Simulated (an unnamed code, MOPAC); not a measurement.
Gas-phase reaction in SMILES: CSB(C)C [dimethyl(methylsulfanyl)borane] → [CH2]B(C)SC + H atom (the C-H bond breaks)

Wanted: bond dissociation energy (enthalpy at 298 K), in kcal/mol. Set-up: spin-orbit terms left out; non-relativistic; UHF or UKS for open shells; dispersion terms only where a functional's name holds one; frozen cores in correlated levels. CBS marks a two-point X^-3 extrapolation of the correlation energy; Hartree-Fock from the larger set. First-principles rows: single points at B3LYP-D3(BJ) geometries (unnamed code), with unscaled harmonic terms from B3LYP/6-31G* (unnamed code) at its own minima. Semi-empirical rows: MOPAC heats of formation at their own minima for 298 K.

```json
[
 {"species": "CSB(C)C", "coefficient": "-1", "E at HF/STO-3G (unnamed code), Eh": "-535.06958", "E at B3LYP/def2-TZVPD (unnamed code), Eh": "-542.91968", "H(298 K) - E, kcal/mol": "79.36", "heat of formation at AM1 (MOPAC), kcal/mol": "-35.34"},
 {"species": "[CH2]B(C)SC", "coefficient": "+1", "E at HF/STO-3G (unnamed code), Eh": "-534.43569", "E at B3LYP/def2-TZVPD (unnamed code), Eh": "-542.25993", "H(298 K) - E, kcal/mol": "71.22", "heat of formation at AM1 (MOPAC), kcal/mol": "1.77"},
 {"species": "H atom", "coefficient": "+1", "E at HF/STO-3G (unnamed code), Eh": "-0.46658", "E at B3LYP/def2-TZVPD (unnamed code), Eh": "-0.50215", "H(298 K) - E, kcal/mol": "1.48", "heat of formation at AM1 (MOPAC), kcal/mol": "52.10"}
]
```

Coupled cluster (unnamed code) is a level with limits of its own, used here on species with T1 under 0.025 (0.045 for open shells) and stable references: CCSD(T)/CBS(cc-pV(T+d)Z,cc-pV(Q+d)Z). Value to compare with, CCSD(T)/CBS(cc-pV(T+d)Z,cc-pV(Q+d)Z) (unnamed code): 96.1 kcal/mol. 1 Eh = 627.5095 kcal/mol.

Problem. Compute it at each level from the table, and compare with CCSD(T)/CBS(cc-pV(T+d)Z,cc-pV(Q+d)Z) (unnamed code).

Solution. 
- HF/STO-3G: the sum of coefficient times E is 0.16731 Eh, or 104.99 kcal/mol; the thermal terms add -6.66. Result: 98.3 kcal/mol. Its difference against CCSD(T)/CBS(cc-pV(T+d)Z,cc-pV(Q+d)Z) (unnamed code) is 2.2 kcal/mol.
- B3LYP/def2-TZVPD: the sum of coefficient times E is 0.15760 Eh, or 98.90 kcal/mol; the thermal terms add -6.66. Result: 92.2 kcal/mol. Its difference against CCSD(T)/CBS(cc-pV(T+d)Z,cc-pV(Q+d)Z) (unnamed code) is -3.9 kcal/mol.
- AM1: the sum of coefficient times heat of formation is 89.21 kcal/mol; it needs no thermal term. Its difference against CCSD(T)/CBS(cc-pV(T+d)Z,cc-pV(Q+d)Z) (unnamed code) is -6.9 kcal/mol.
